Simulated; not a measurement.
C₇H₅⁺. The state is a singlet with charge 1. Geometry r2SCAN-D4/def2-SVP.

Cartesian coordinates in Å:
```
C 0.275 -0.109 1.708
C 0.384 0.535 -1.425
C -1.362 -0.775 -0.104
C -0.842 -0.541 1.148
C 1.307 0.661 0.928
C 1.144 0.943 -0.354
C -0.655 -0.418 -1.279
H -1.170 -0.672 -2.212
H 2.232 0.833 1.493
H 0.611 -0.375 2.719
H -2.398 -1.119 -0.225
H 0.474 1.038 -2.397
```

The restricted singlet is unstable towards broken spin symmetry at other levels; at PBE-D4/def2-SVP, r2SCAN-D4/def2-TZVP, PBE0-D4/def2-SVP, PBE0-D4/def2-TZVP and others this wasn't settled. The geometry of the singlet was relaxed on an unsound state (restricted singlet, unstable towards broken spin symmetry at other levels and untested here). Another isomer (singlet) lies 2.90 eV lower at PBE0-D4/def2-TZVP; other spin states weren't run for this one.

Q: Estimate the orbital energies around the gap (eV) with PBE-D4/def2-SVP, r2SCAN-D4/def2-TZVP, PBE0-D4/def2-SVP, PBE0-D4/def2-TZVP, BHLYP-D4/def2-TZVP.

A: 
```
orbital  PBE-D4/def2-SVP  r2SCAN-D4/def2-TZVP  PBE0-D4/def2-SVP  PBE0-D4/def2-TZVP  BHLYP-D4/def2-TZVP
 HOMO−5           -15.47               -15.79            -17.05             -16.96              -18.50
 HOMO−4           -15.41               -15.76            -17.02             -16.94              -18.41
 HOMO−3           -14.87               -15.19            -16.38             -16.30              -17.53
 HOMO−2           -13.20               -13.31            -14.28             -14.16              -15.01
 HOMO−1           -13.16               -13.29            -14.22             -14.12              -14.95
   HOMO           -10.65               -10.73            -11.53             -11.46              -12.17
   LUMO            -9.71                -9.66             -9.15              -9.07               -8.28
 LUMO+1            -9.02                -8.87             -8.17              -8.09               -7.01
 LUMO+2            -8.62                -8.46             -7.78              -7.71               -6.66
 LUMO+3            -4.47                -4.05             -3.18              -3.23               -2.19
 LUMO+4            -4.08                -3.64             -2.75              -2.82               -2.06
 LUMO+5            -3.38                -2.91             -2.45              -2.78               -1.45
```

Wall times with 12 atoms in the input: PBE-D4/def2-SVP single point, 0.95 s; PBE0-D4/def2-SVP single point, 1.1 s; PBE0-D4/def2-TZVP single point, 3.8 s; BHLYP-D4/def2-TZVP single point, 3.9 s; r2SCAN-D4/def2-TZVP single point, 4 s. They ran on 4 threads of Arm Neoverse V2. Launch command: `dft run in.yaml --threads 4 --pin off --events-out ev --progress --plain --max-ram 4787MiB`. Each time covers all that its run computed. The hosts were shared, so the times are rough. The program was a development build.
